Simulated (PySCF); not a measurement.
# Heavy-atom effects in `[CH3][Cd][F]`, CH₃CdF

Bonds: Cd1-C2 2.080 Å, Cd1-F6 1.936 Å. C2 carries H3, H4, H5.

[PySCF 2.14.0: GIAO shieldings; PBE0/pcJ-1 (dyall-v2z on Cd), no solvent, finite nuclei, structure from PBE0-D3(BJ)/def2-SVP]

Equivalent atoms are averaged.

Isotropic shieldings, non-relativistic:
```json
{"atoms": "Cd1", "σ (ppm)": "3626"}
{"atoms": "F6", "σ (ppm)": "366.6"}
{"atoms": "C2", "σ (ppm)": "208.8"}
{"atoms": "H3/H4/H5", "σ (ppm)": "31.57"}
```

Q: Give the shieldings of the two-component calculation and the changes.

A: 
| atoms | place against the nearest atom past Zn | scalar change | spin change | σ, full (ppm) |
| --- | --- | --- | --- | --- |
| Cd1 | itself | +67 | +717 | 4410 |
| F6 | bonded | -18.4 | +2.7 | 350.9 |
| C2 | bonded | -6.5 | -1.2 | 201.1 |
| H3/H4/H5 | 2 bonds away | -0.32 | -0.08 | 31.17 |

Scalar change: spin-free X2C less non-relativistic. Spin change: spin–orbit X2C less spin-free X2C; at a heavy nucleus it also holds the spin-dependent field terms, which shield all compounds of the element alike (a few ppm at F already). Among H and C the largest spin change is at C2 (bonded): deshielded by 1.2 ppm, so its chemical shift rises against a spin-free estimate.

Q: How much does spin–orbit coupling lower the total energy, and what happens to the HOMO–LUMO gap?

A: With screened-nuclear spin–orbit coupling the energy falls by 17.3 eV, nearly all of it in the cores of the heavy atoms; the gap stays at 7.74 eV.

Run times: 3 timed runs behind this (PBE0/pcJ-1 Cd:dyall-v2z NMR shielding; inputs of 6 atoms) took 18 to 62 s of wall time each, on one thread of Arm Neoverse V2. The hosts were shared with other jobs.
